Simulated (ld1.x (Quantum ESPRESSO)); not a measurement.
# Ag: RRKJ pseudisation with PBE, fully relativistic reference atom.

```json
{
 "Element": "silver (Ag)",
 "Generator": "ld1.x (Quantum ESPRESSO) 7.5",
 "Type": "norm-conserving RRKJ (Kleinman–Bylander form)",
 "Functional": "PBE",
 "Relativity": "fully relativistic",
 "Frozen core": "[Ar] 3d10",
 "Valence charge": "19",
 "Reference configuration": "4s2 4p6 4d10 5s0 5p0 (charge +1)",
 "Partial waves": "4p (bound): rc 1.05 bohr; 4d (bound): rc 1.80 bohr; 4s (bound): rc 1.10 bohr",
 "Local potential": "the s channel",
 "Core correction": "a·sin(br)/r model core inside 0.85 bohr"
}
```

Open shells are filled in proportion to 2j + 1 (rel_dist='average').

What the tests gave:

| Item | Value |
| --- | --- |
| Largest excitation error | +261 meV (all-electron minus pseudo) for 4s2 4p5 4d10 5s1 5p0, out of 7 test configurations |

A Bessel basis up to 400 Ry misses an occupied level by 0.11 Ry, so cutoffs and ghosts were not judged.

Generation and tests took about 2.4 s on one core of a shared server CPU.
